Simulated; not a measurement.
A made-up structure of CH₂BOSi, doublet:

```xyz
6
angstrom
B 1.9118 0.4132 -0.8912
C 0.6742 0.1376 -0.0411
Si -1.1603 -0.2232 -0.3875
O -2.4086 -0.5145 0.9180
H 3.0340 0.6593 -1.5335
H -2.0511 -0.4724 1.9354
```

It is relaxed with PBE-D4/def2-SVP and then PBE0-D4/def2-TZVP. Atoms count as bonded within 1.22 times the sum of their covalent radii (H–H: 0.88 Å). The end point is not checked to be a true minimum.

(1) Does its bonding change? (Judge from chemistry; the calculation decides.)

Results:

(1) The calculation gives: No: no bond forms or breaks.

Where it ends: The first stage lowers the energy by 1.29 eV in 10 steps. It ends as CH₂BOSi ([BH][C][Si][OH]):
B1  (1.707, 0.369, -0.795)
C2  (0.603, 0.124, -0.033)
Si3  (-1.034, -0.199, -0.345)
O4  (-2.150, -0.460, 0.818)
H5  (2.707, 0.587, -1.372)
H6  (-1.833, -0.422, 1.727)
(Å)

Labels in which every atom is bracketed show which atoms are joined, not bond orders.

For scale, one of the runs: PBE0-D4/def2-TZVP relaxation, 142 basis functions, launched by `dft run in.yaml --threads 2 --pin off --events-out ev --progress --plain --max-ram 4352MiB`. The run took about 110 s on 2 CPU threads of an Intel Xeon (shared host).
